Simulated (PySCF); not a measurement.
Gas-phase reaction: SiO(OH)2 + H2O + 2 C3H4 (cyclic) ⇌ Si(OH)3OCH3 + C5H6 (cyclopentadiene)

Energies from PySCF, thermal terms from the rigid-rotor harmonic-oscillator model, ideal gas at 1 bar. † marks an energy on the PBE0/def2-TZVP geometry and frequencies; other levels use their own. 6-31G* has spherical d functions here. All species are closed-shell singlets. No R ln 2 is added for the mirror-image form of Si(OH)3OCH3. SiO(OH)2, Si(OH)3OCH3: computed as isolated molecules; such fragments, hydroxides, amides, oligomers or adducts are transient or little studied in the gas. The harmonic model lacks anharmonicity and excited electronic states, which grow with temperature; levels with a mode under 35 cm⁻¹ are left out. Internal rotation in SiO(OH)2, Si(OH)3OCH3 is treated as a harmonic vibration of one conformer, which makes the entropy rough.

ΔH° and ΔS° at 298 K: BLYP/def2-TZVP† -614 kJ, -314 J/K; HF/6-31G* -744 kJ, -316 J/K; PBE/def2-SVP -678 kJ, -314 J/K; PBE/def2-TZVP† -645 kJ, -314 J/K; PBE0/def2-SVP† -715 kJ, -314 J/K; PBE0/def2-TZVP -687 kJ, -314 J/K.

With the heat capacities included, give log10 K (1 bar) at 800, 1000, 1400, 2000, 2500 K from BLYP/def2-TZVP†, HF/6-31G*, PBE/def2-SVP, PBE/def2-TZVP†, PBE0/def2-SVP†, PBE0/def2-TZVP.


```tsv
T (K)	BLYP/def2-TZVP†	HF/6-31G*	PBE/def2-SVP	PBE/def2-TZVP†	PBE0/def2-SVP†	PBE0/def2-TZVP
800	23.8	32.2	28.0	25.9	30.4	28.6
1000	15.9	22.6	19.2	17.5	21.2	19.7
1400	7.0	11.7	9.4	8.2	10.8	9.7
2000	0.5	3.7	2.2	1.3	3.1	2.4
2500	-2.5	0.0	-1.1	-1.8	-0.4	-0.9
```
